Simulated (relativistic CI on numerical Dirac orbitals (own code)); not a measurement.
# Hs¹⁰⁰⁺: computed level list

These numbers are calculated, not measured: Dirac-Coulomb-Breit CI, separate exchange-only KLI orbitals for each configuration, model QED (radiative potential, 1s self-energy scaled to tabulated hydrogen-like ionisation energies), unscaled Slater integrals (own radial code, finite nucleus).

Configuration list (outside the closed core 1s2): 2s2 2p4, 2s 2p5, 2p6, 2s2 2p3 3s, 2s2 2p3 3p, 2s2 2p3 3d, 2p5 3s, 2p5 3p, 2s 2p4 3s, 2p5 3d, 2s 2p4 3p, 2s2 2p3 4s, 2s2 2p3 4p, 2s 2p4 3d, 2s2 2p3 4d, 2s2 2p2 3s2, 2s2 2p3 4f, 2s2 2p2 3s 3p, 2s2 2p3 5s, 2s2 2p2 3s 3d, 2s2 2p3 5p, 2s2 2p2 3p2, 2s2 2p3 5d, 2s2 2p3 5f, 2s2 2p3 5g, 2s2 2p2 3p 3d, 2s2 2p2 3d2, 2s 2p3 3s2, 2s 2p4 4s, 2s 2p4 4p, 2s 2p3 3s 3p, 2s 2p4 4d, 2s 2p4 4f, 2s 2p3 3s 3d, 2s 2p3 3p2, 2s 2p3 3p 3d. Levels of other configurations are missing.

The lowest level is 2s2 2p4 3P_2, with 67 % of that term; Hund's rules for 2s2 2p4 give 3P with J = 2, in agreement.

```tsv
No.	Configuration	Term	J	E (Ry)	%	Next component (%)	Lifetime (s)
1	2s2 2p4	3P	2	0.00	67	33 1D	
2	2s2 2p4	1S	0	8.21	66	34 3P	3.02e-03
3	2s2 2p4	3P	1	666.44	100		1.46e-13
4	2s2 2p4	1D	2	667.27	67	33 3P	3.18e-13
5	2s 2p5	3P°	2	720.87	100		1.68e-15
6	2s 2p5	1P°	1	732.22	66	34 3P°	7.01e-16
7	2s2 2p3 3s	3P°	2	1300.06	50	23 5S°	1.12e-15
8	2s2 2p3 3s	1P°	1	1301.27	33	28 3D°	4.83e-16
9	2s2 2p3 3p	3D	2	1316.51	26	22 1D	4.56e-14
10	2s2 2p3 3p	3P	1	1316.67	33	19 5P	6.54e-14
11	2s2 2p4	3P	0	1341.82	66	34 1S	5.04e-14
12	2s 2p5	3P°	0	1390.84	100		8.32e-16
13	2s 2p5	3P°	1	1393.96	66	34 1P°	8.15e-16
14	2p6	1S	0	1458.38	99		4.17e-16
15	2s2 2p3 3p	3D	3	1509.39	52	23 5P	9.54e-15
16	2s2 2p3 3p	3P	1	1509.57	34	29 1P	9.59e-15
17	2s2 2p3 3p	3P	2	1513.26	46	22 1D	9.54e-15
18	2s2 2p3 3p	3P	0	1516.81	67	33 1S	7.62e-15
19	2s2 2p3 3d	3D°	2	1523.27	33	28 3F°	1.09e-15
20	2s2 2p3 3d	3F°	3	1523.98	27	24 1F°	2.44e-15
21	2s2 2p3 3d	3D°	1	1524.70	37	27 3P°	4.81e-16
22	2s2 2p3 3d	3P°	0	1525.82	66	23 5D°	1.47e-14
23	2s2 2p3 3d	3F°	4	1562.00	52	23 5D°	3.21e-13
24	2s2 2p3 3d	3D°	2	1563.46	34	28 3P°	2.02e-16
25	2s2 2p3 3d	3D°	3	1565.00	49	20 1F°	8.93e-17
26	2s2 2p3 3d	1P°	1	1566.91	31	30 3D°	1.31e-16
27	2s2 2p3 4s	3P°	2	1959.04	50	23 5S°	1.14e-15
28	2s2 2p3 4s	1P°	1	1959.42	33	28 3D°	7.66e-16
29	2s2 2p3 4p	3D	2	1965.62	26	22 1D	1.43e-15
30	2s2 2p3 4p	3P	1	1965.69	33	19 5P	1.41e-15
31	2s2 2p3 3s	5S°	2	1966.10	54	36 3D°	2.21e-15
32	2s2 2p3 3s	3D°	3	1967.15	100		1.72e-15
33	2s2 2p3 3s	3S°	1	1967.65	55	44 3D°	4.72e-16
34	2s2 2p3 3s	1D°	2	1968.57	68	30 3D°	5.12e-16
35	2s2 2p3 3s	3P°	0	1975.51	100		1.10e-15
36	2s2 2p3 3s	3P°	1	1975.64	67	33 1P°	8.38e-16
37	2s2 2p3 3p	5P	1	1981.63	46	22 3D	6.82e-14
38	2s2 2p3 3p	3F	2	1981.91	33	29 3P	5.88e-14
39	2s2 2p3 3p	3F	3	1982.44	44	33 1F	5.54e-14
40	2s2 2p3 3p	3P	2	1990.26	48	22 1D	2.89e-14
41	2s2 2p3 3p	3D	1	1990.39	74	22 1P	5.78e-14
42	2s2 2p3 3p	3P	0	1998.49	66	33 1S	2.91e-14
43	2s 2p4 3s	5P	3	2013.19	67	32 3D	2.01e-15
44	2s 2p4 3s	3P	2	2017.57	56	20 3D	5.03e-16
45	2s 2p4 3s	3S	1	2027.81	66	18 5P	6.45e-16
46	2s 2p4 3s	1P	1	2028.94	37	33 3D	3.33e-16
47	2s 2p4 3p	3D°	3	2030.18	41	23 5D°	3.06e-16
48	2s 2p4 3s	3P	2	2030.49	59	20 1D	6.98e-16
49	2s 2p4 3p	5P°	2	2030.69	28	26 3P°	6.90e-16
50	2s 2p4 3s	1S	0	2033.63	65	33 3P	7.08e-16
51	2s 2p4 3p	3P°	1	2044.30	50	25 1P°	2.59e-16
52	2s 2p4 3p	3D°	2	2044.66	30	25 3F°	3.04e-16
53	2s 2p4 3p	3P°	1	2044.70	33	23 3D°	2.25e-16
54	2s2 2p3 4p	3D	3	2044.79	52	23 5P	5.36e-15
55	2s 2p4 3p	3P°	0	2044.81	77	19 5D°	1.40e-15
56	2s2 2p3 4p	3P	1	2045.03	33	29 1P	6.31e-15
57	2s2 2p3 4p	3P	2	2046.28	46	22 1D	4.69e-15
58	2s2 2p3 4p	3P	0	2047.71	66	32 1S	3.85e-15
59	2s2 2p3 4d	3D°	2	2050.07	33	28 3F°	1.75e-15
60	2s2 2p3 4d	3F°	3	2050.25	27	24 1F°	1.47e-15
61	2s2 2p3 4d	3D°	1	2050.57	37	27 3P°	1.24e-15
62	2s2 2p3 4d	3P°	0	2050.97	66	23 5D°	1.97e-15
63	2s2 2p3 4d	3F°	4	2066.67	52	23 5D°	1.38e-15
64	2s2 2p3 4d	3D°	2	2067.18	34	28 3P°	4.22e-16
65	2s2 2p3 4d	3D°	3	2067.73	49	20 1F°	2.25e-16
66	2s2 2p3 4d	1P°	1	2068.47	31	30 3D°	3.03e-16
67	2s2 2p3 4f	3F	3	2069.19	33	31 3G	6.46e-16
68	2s2 2p3 4f	3G	4	2069.41	27	25 1G	6.42e-16
69	2s2 2p3 4f	3F	2	2069.47	44	21 3D	6.39e-16
70	2s2 2p3 4f	3D	1	2069.90	61	23 5F	6.44e-16
```

Energies count from the lowest computed level; ° marks odd parity; lifetimes are radiative, by E1, M1, E2, M2 decay to levels of this space only.

The mean weight of the leading LS term, summed over parents, in these 70 levels is 52 %, and that of the leading jj configuration (from the same eigenvectors) 100 %, so jj coupling describes them better and the LS labels are nominal.

At this charge energies of transitions that change n are usually good to better than 1 %, and those within a shell (Δn = 0) to a few per cent.

LS names give the leading component of a level, which can be under half, so a name can repeat, a term be missing and a line seem to break the LS rules.

Timing: the calculation behind this took 4.3 s of wall time on one thread (processor not recorded).
